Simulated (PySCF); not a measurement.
A PySCF script (with the pyscf-properties extension) for the NMR shieldings of SMILES C[O][Al]1[CH2]CC[CH2]1, C5H11AlO, on a GFN2-xTB geometry:

```python
import basis_set_exchange as bse
import numpy as np
from pyscf import gto, dft
from pyscf.prop import nmr

atoms = """
C     3.551144    0.616036   -0.094689
O     2.178255    0.381642    0.015003
Al    0.562305    0.100146    0.146806
C    -0.459738   -1.505886    0.787204
C    -1.835512   -1.092381    0.246240
C    -2.082247    0.412452    0.448092
C    -1.025913    1.251044   -0.284455
H     4.088804    0.055025    0.672948
H     3.905398    0.299744   -1.078483
H     3.760844    1.680512    0.032079
H    -0.178758   -2.490009    0.403332
H    -0.513411   -1.610588    1.876128
H    -2.639889   -1.656483    0.728440
H    -1.880560   -1.301940   -0.826245
H    -3.093312    0.659359    0.109625
H    -2.030874    0.623492    1.519903
H    -1.040846    2.282520    0.076484
H    -1.274448    1.301634   -1.350024
"""
names = dict.fromkeys(["C", "O", "Al", "H"], "pcSseg-1")
basis = {el: gto.basis.parse(bse.get_basis(n, elements=[el], fmt="nwchem")) for el, n in names.items()}
mol = gto.M(atom=atoms, basis=basis, charge=0, verbose=0)
mf = dft.RKS(mol, xc="PBE0")
mf.grids.level = 2
mf.grids.alignment = dft.numint.BLKSIZE   # the property module wants whole blocks of grid points
mf.conv_tol = 1e-9
mf.kernel()

calc = nmr.RKS(mf)   # GIAO
C = mf.mo_coeff
Co = C[:, mf.mo_occ > 0]
resp = mf.gen_response(singlet=True, hermi=2)
def vind(x):   # induced exchange potential for any number of trial vectors
    d = np.einsum("pi,xij,qj->xpq", C, 2 * x.reshape(-1, C.shape[1], Co.shape[1]), Co, optimize=True)
    return np.einsum("xpq,pi,qj->xij", resp(d - d.transpose(0, 2, 1)), C, Co, optimize=True).ravel()
mo1, _ = nmr.rhf.solve_mo1(calc, with_cphf=vind)
sigma = calc.kernel(mo1)
for i, s in enumerate(sigma):   # ppm
    w = np.linalg.eigvalsh((s + s.T) / 2)
    print("%2d %-2s iso %8.1f  s11 %8.1f  s22 %8.1f  s33 %8.1f" % (i, mol.atom_pure_symbol(i), w.mean(), *w))
```

**Question.** Give the expected output.

**Answer.** 
```
 0 C  iso    129.9  s11    101.2  s22    104.2  s33    184.4
 1 O  iso    293.9  s11    258.4  s22    264.1  s33    359.2
 2 Al iso    383.7  s11    341.7  s22    350.6  s33    458.9
 3 C  iso    180.7  s11    160.9  s22    182.4  s33    199.0
 4 C  iso    155.8  s11    148.7  s22    153.7  s33    165.0
 5 C  iso    155.8  s11    148.7  s22    153.8  s33    165.0
 6 C  iso    180.8  s11    160.9  s22    182.4  s33    199.0
 7 H  iso     27.2  s11     22.8  s22     25.0  s33     33.9
 8 H  iso     27.3  s11     22.8  s22     25.1  s33     34.1
 9 H  iso     27.3  s11     22.8  s22     25.1  s33     33.9
10 H  iso     31.4  s11     26.8  s22     28.9  s33     38.5
11 H  iso     31.7  s11     27.4  s22     28.8  s33     39.0
12 H  iso     29.4  s11     24.1  s22     27.9  s33     36.2
13 H  iso     31.0  s11     26.5  s22     29.3  s33     37.2
14 H  iso     29.4  s11     24.1  s22     27.9  s33     36.2
15 H  iso     31.0  s11     26.5  s22     29.3  s33     37.2
16 H  iso     31.4  s11     26.8  s22     28.9  s33     38.5
17 H  iso     31.7  s11     27.4  s22     28.8  s33     39.0
```

These numbers come from an equivalent density-fitted implementation of the same equations, which agrees with the script to about 0.01 ppm for H and up to a few tenths of a ppm for heavy atoms, so last digits may differ.

Size and cost of the density-fitted run: 181 basis functions, 51 s wall time on 1 thread of an Arm Neoverse N1, shared host; peak memory 0.82 GiB.
